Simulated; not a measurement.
**Reading a saddle point**

A first-order saddle point of CH$_{9}$NSn, singlet, PBE0-D4/def2-TZVP, with one imaginary mode of 1437i cm⁻¹:

Sn1  (-0.574, 1.177, 0.863)
N2  (0.167, -0.742, 0.155)
C3  (0.159, -0.984, -1.282)
H4  (-2.209, 0.852, 0.372)
H5  (-0.050, 2.494, -0.077)
H6  (-0.600, 1.352, 2.554)
H7  (1.180, -0.194, 0.639)
H8  (1.614, 0.698, 1.100)
H9  (-0.194, -1.540, 0.672)
H10  (0.640, -1.934, -1.526)
H11  (-0.854, -0.993, -1.698)
H12  (0.722, -0.186, -1.774)
(Å)

Computed with an electronic-structure code (basis: def2-TZVPP and def2-QZVPP); correlated methods freeze the cores. Filled d shells of the heavier atoms are correlated. Core potentials replace the inner electrons of the atoms past krypton. The def2 sets are not built for correlating such inner shells, so the correlated values are less sure here. Extrapolation: Hartree–Fock as exp(−7.88 √X), correlation as X^−2.97.

Which contacts change along the imaginary mode, and what lies on either side? (Judge from chemistry; the calculation decides.)

The calculation gives: The step is CH₇NSn ([CH3][NH][SnH3]) + H₂ → CH₅N ([CH3][NH2]) + SnH₄, with the molecules in contact on both sides. Shortening one way: Sn1–H8, N2–H7; lengthening the same way: Sn1–N2, H7–H8.
```csv
pair,one side (Å),saddle (Å),other side (Å)
Sn1–H8,4.56,2.25,1.70
N2–H7,2.56,1.25,1.01
Sn1–N2,2.03,2.18,3.01
H7–H8,0.75,1.09,3.18
```

Which side is lower, and how far does the saddle lie above each? (Judge from chemistry; the value comes from the calculation.)

Computed: The side with Sn1–H8, N2–H7 short is lower by 41.9 kJ/mol; the saddle lies 183.3 kJ/mol above it and 141.5 kJ/mol above the other (CCSD(T) at an estimated basis limit (MP2 extrapolated from triple and quadruple zeta, plus CCSD(T) − MP2 in triple zeta); electronic energies).

The T1 diagnostic stays at or below 0.014.

Labels in which every atom is bracketed show which atoms are joined, not bond orders.

For scale, one of the runs: CCSD(T)/def2-TZVPP, 238 basis functions, launched by `dft run in.yaml --threads 4 --pin off --events-out ev --progress --plain --max-ram 9574MiB`. Time: 2.5 min of wall clock on 4 CPU threads of an Arm Neoverse V1; the host was shared. Peak host memory: 5 GiB.
